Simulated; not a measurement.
Reactions of CH$_{6}$GeOSe, SMILES `C[O][GeH2][SeH]`.

Program: an electronic-structure code. Geometries: PBE0-D4/def2-TZVP. ΔE: electronic, gas phase. CBS: MP2 limit from def2 TZ/QZ plus the TZ coupled-cluster correction, frozen cores. This one scheme is used for every species. DFT in def2-TZVPP. B3LYP here is the variant with VWN-RPA as its local correlation; programs differ in this. For Ge, Se outer-core shells are correlated without core-valence functions, which leaves a few kJ/mol of doubt a bond. Scalar relativity is left out up to krypton. One conformer a species, not always the lowest.

| reaction | CCSD(T)/CBS(def2) (kcal/mol) |
| --- | --- |
| `C[O][GeH2][SeH]` + H₂S → `C[O][GeH2][SH]` + H₂Se | ? |
| `C[O][GeH2][SeH]` + `[OH][AlH][SiH3]` → `[OH][AlH][SiH2][SeH]` + `C[O][GeH3]` | 1.4 |
| `C[O][GeH2][SeH]` + H₂ → `C[O][GeH3]` + H₂Se | 12.5 |
| `C[O][GeH2][SeH]` → `C[O][GeH]` + H₂Se | 39.5 |
| `C[O][GeH2][SeH]` + `CO[Si]O` → `CO[Si]OC` + `[OH][GeH2][SeH]` | 3.8 |
| `C[O][GeH2][SeH]` → `[CH3][GeH]([OH])[SeH]` | ? |

(1) Fill in the missing values. (Estimate.)

Largest T1 diagnostic: 0.016, for `C[O][GeH]`.

## Answers

(1) Computed: `C[O][GeH2][SeH]` + H₂S → `C[O][GeH2][SH]` + H₂Se: +2.9 kcal/mol; `C[O][GeH2][SeH]` → `[CH3][GeH]([OH])[SeH]`: -23.8 kcal/mol.

Wall-clock times of runs on species here (2 to 11 atoms): PBE0-D4/def2-TZVPP single point (13 runs), 0.05 to 7 s each; PBE0-D4/def2-TZVP vibrational analysis (10 runs), 0.15 s to 2.4 min each. They ran on 2 to 4 threads of various AMD EPYC and Arm Neoverse processors (where recorded). Some hosts were shared with other jobs. The program was a development build.
